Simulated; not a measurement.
`[SiH3][SiH2]CS` + `C=CCS` → `SC[SiH2]S` + `C=CC[SiH3]`  (formal exchange of groups at the Si–Si bond)

Gas-phase electronic energies from the program, PBE0-D4/def2-TZVP geometries. CCSD(T)/CBS is the MP2 limit (def2-TZVPP, def2-QZVPP) plus CCSD(T) − MP2 in def2-TZVPP, frozen cores. Functionals use def2-TZVPP. Each species was taken in one conformer, which may not be the lowest.

```tsv
level	ΔE (kJ/mol)
PBE	-97.8
CCSD/def2-TZVPP	-109.3
```

Problem. What does CCSD(T)/CBS give? (Estimate.)

Solution. Computed: -111.7 kJ/mol. The listed levels differ from it by 13.9, 2.4 kJ/mol.

Largest T1 diagnostic among the species: 0.012.

From PBE to PBE0 (25 % exact exchange), in def2-TZVPP and without D4, ΔE moves by −5.3 kJ/mol. The D4 term adds −4.2 kJ/mol with B3LYP and −2.2 kJ/mol with PBE0; it sums over pairs of atoms, weighted by their polarisabilities, and B3LYP, whose exchange is more repulsive, gets the larger term.

B3LYP here is the variant with VWN-RPA as its local correlation; programs differ in this.

CCSD(T)/CBS has its own doubt, a few kJ/mol and more with outer-core shells, so smaller differences from it don't rank the levels.

Wall-clock times of runs on species here (10 to 12 atoms): PBE0-D4/def2-TZVPP single point (4 runs), 1.9 to 4.7 s each; PBE0-D4/def2-TZVP vibrational analysis (3 runs), 87 s to 3.1 min each. They ran on 2 to 4 threads of various Arm Neoverse and Intel Xeon processors (where recorded). Some hosts were shared with other jobs. The program was a development build.
